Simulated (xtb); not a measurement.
xtb input (GFN2-xTB):

```bash
xtb mol.xyz --gfn 2 --ohess tight --chrg 0 --uhf 2
```
mol.xyz:
```
5

Hf     0.02244796     0.11893420    -0.01397739
O      1.48016280    -0.20485886    -1.09650745
H      1.76511611     0.60128380    -1.47127349
O     -1.38458469    -0.60194407     1.04469189
H     -1.81633059     0.07242027     1.57647798
```

End of the output:

```
       2    177.89    -0.70079 ( 99.38%)    -0.68023 (  0.62%)    -0.70067
       3    182.93    -0.68523 ( 99.44%)    -0.67195 (  0.56%)    -0.68516
   ------------------------------------------------------------------------

   temp. (K)  partition function   enthalpy   heat capacity  entropy
                                   cal/mol     cal/K/mol   cal/K/mol   J/K/mol
 298.15  VIB   11.4                 1742.701     10.423     10.637
         ROT  0.111E+05              888.752      2.981     21.496
         INT  0.127E+06             2631.453     13.404     32.133
         TR   0.300E+28             1481.254      4.968     41.946
         TOT                        4112.7073    18.3720    74.0784   309.9442

       T/K    H(0)-H(T)+PV         H(T)/Eh          T*S/Eh         G(T)/Eh
   ------------------------------------------------------------------------
    298.15    0.655402E-02    0.283444E-01    0.351971E-01   -0.685264E-02
   ------------------------------------------------------------------------

         :::::::::::::::::::::::::::::::::::::::::::::::::::::
         ::                  THERMODYNAMIC                  ::
         :::::::::::::::::::::::::::::::::::::::::::::::::::::
         :: total free energy         -10.564115675722 Eh   ::
         ::.................................................::
         :: total energy              -10.557263036859 Eh   ::
         :: zero point energy           0.021790401200 Eh   ::
         :: G(RRHO) w/o ZPVE           -0.028643040063 Eh   ::
         :: G(RRHO) contrib.           -0.006852638863 Eh   ::
         :::::::::::::::::::::::::::::::::::::::::::::::::::::

optimized geometry written to: xtbopt.xyz

           -------------------------------------------------
          | TOTAL ENERGY              -10.557263036859 Eh   |
          | TOTAL ENTHALPY            -10.528918619437 Eh   |
          | TOTAL FREE ENERGY         -10.564115675722 Eh   |
          | GRADIENT NORM               0.000366167396 Eh/α |
          | HOMO-LUMO GAP               0.015708617792 eV   |
           -------------------------------------------------

------------------------------------------------------------------------
------------------------------------------------------------------------
 total:
Note: The following floating-point exceptions are signalling: IEEE_UNDERFLOW_FLAG IEEE_DENORMAL
normal termination of xtb
 SCF:
 ANC optimizer:
 analytical hessian:
```
